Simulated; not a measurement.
Reaction (germylene formation by 1,1-elimination): `C[CH2][GeH2][SiH3]` → `C[CH2][GeH]` + SiH₄

Program: an electronic-structure code. Geometries: PBE0-D4/def2-TZVP. ΔE: electronic, gas phase. CBS: MP2 limit from def2 TZ/QZ plus the TZ coupled-cluster correction, frozen cores. This one scheme is used for every species. DFT in def2-TZVPP. B3LYP here is the variant with VWN-RPA as its local correlation; programs differ in this. For Ge outer-core shells are correlated without core-valence functions, which leaves a few kJ/mol of doubt a bond. Scalar relativity is left out up to krypton. Each species was taken in one conformer, which may not be the lowest.

`C[CH2][GeH2][SiH3]`:

Z-matrix (Å, degrees):
```
C
C 1 1.521
H 1 1.093 2 111.5
H 1 1.093 2 111.7 3 -120.0
H 1 1.094 2 111.4 3 120.0
Ge 2 1.967 1 113.1 3 59.3
H 2 1.093 1 110.9 3 -179.6
H 2 1.093 1 110.8 3 -61.4
Si 6 2.383 2 111.3 1 61.7
H 6 1.543 2 110.0 1 -176.9
H 6 1.544 2 109.1 1 -59.1
H 9 1.489 6 110.0 2 59.8
H 9 1.488 6 110.7 2 -59.6
H 9 1.487 6 111.1 2 179.9
```

`C[CH2][GeH]`:

Cartesian coordinates in Å:
```
C -0.130 -0.388 -0.869
C -0.499 0.345 0.412
Ge 0.695 0.158 1.997
H -0.823 -0.158 -1.685
H -0.149 -1.472 -0.730
H 0.877 -0.123 -1.197
H -1.529 0.133 0.716
H -0.466 1.436 0.248
H 2.024 0.069 1.108
```

SiH₄:

```xyz
5

Si    0.000    0.000    0.000
H     0.701    1.020    0.820
H     0.750   -1.280    0.055
H    -0.080    0.467   -1.407
H    -1.371   -0.206    0.532
```

CCSD(T)/CBS gives +181.8 kJ/mol.

(1) Another level gave +181.6 kJ/mol. Which?
A. B3LYP-D4/def2-TZVPP
B. SCS-MP2/def2-TZVPP
C. CCSD(T)/def2-TZVPP
D. r2SCAN-D4/def2-TZVPP

Largest T1 diagnostic among the species: 0.011.

Results:

(1) B. SCS-MP2/def2-TZVPP 181.6, r2SCAN-D4 196.5, CCSD(T)/def2-TZVPP 186.6, B3LYP-D4 166.4 kJ/mol.

From PBE to PBE0 (25 % exact exchange), in def2-TZVPP and without D4, ΔE moves by +10.5 kJ/mol. The D4 term adds +13.8 kJ/mol with B3LYP and +8.0 kJ/mol with PBE0; it sums over pairs of atoms, weighted by their polarisabilities, and B3LYP, whose exchange is more repulsive, gets the larger term.

CCSD(T)/CBS has its own doubt, a few kJ/mol and more with outer-core shells, so smaller differences from it don't rank the levels.

Wall times of runs on species here (5 to 14 atoms): PBE0-D4/def2-TZVPP single point (3 runs), 0.45 to 1.8 s each on 2 to 4 threads, plus one NVIDIA H100 GPU for one of the runs; r2SCAN-D4/def2-TZVPP single point (3 runs), 1.1 to 2.6 s each on 2 to 4 threads, plus one NVIDIA H100 GPU for one of the runs; CCSD(T)/def2-TZVPP single point (3 runs), 1 to 14 s each on 2 to 4 threads, plus one NVIDIA H100 GPU for one of the runs; PBE0-D4/def2-TZVP vibrational analysis (2 runs), 9 to 28 s each on 2 to 4 threads. They ran on AMD EPYC 7R13 or AMD EPYC 9R45 (where recorded). Some hosts and some GPUs were shared with other jobs. The program was a development build.
